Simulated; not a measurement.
Reactions of C₃H₄O₂ (`C=CC(=O)O`).

Isolated molecules relaxed with PBE0-D4/def2-TZVP; ΔE leaves out vibrations. CCSD(T)/CBS adds triple-zeta CCSD(T) − MP2 to the extrapolated MP2 energy (def2 sets, frozen cores). This one scheme is used for every species. DFT in def2-TZVPP. For Se outer-core shells are correlated without core-valence functions, which leaves a few kJ/mol of doubt a bond. Scalar relativity is left out up to krypton. Each species was taken in one conformer, which may not be the lowest.

```csv
reaction,ωB97X-V (kJ/mol),MP2/CBS(def2) (kJ/mol),CCSD(T)/CBS(def2) (kJ/mol)
`C=CC(=O)O` + HCl → `C=CC(=O)Cl` + H₂O,49,32,39
`C=CC(=O)O` + `F[SiH](F)O[SiH3]` → `C=C[SiH2]O[SiH](F)F` + `O=CO`,-9,-12,-12
`C=CC(=O)O` + `B[SeH]` → `B[Se]C=C` + `O=CO`,32,22,28
`C=CC(=O)O` + `CCc1ccccc1` → `CCc1cccc(C(=O)O)c1` + `C=C`,-4,-6,-4
`C=CC(=O)O` + `O[SiH3]` → `O=C(O)O[SiH3]` + `C=C`,-6,6,2
```

Largest T1 diagnostic: 0.016, for `O=CO`.

Wall-clock times of runs on species here: PBE0-D4/def2-TZVP vibrational analysis (11 runs), 0.8 s to 2.9 min each. They ran on 2 to 4 threads of various AMD EPYC, Arm Neoverse and Intel Xeon processors (where recorded). Some shared hosts; development build.
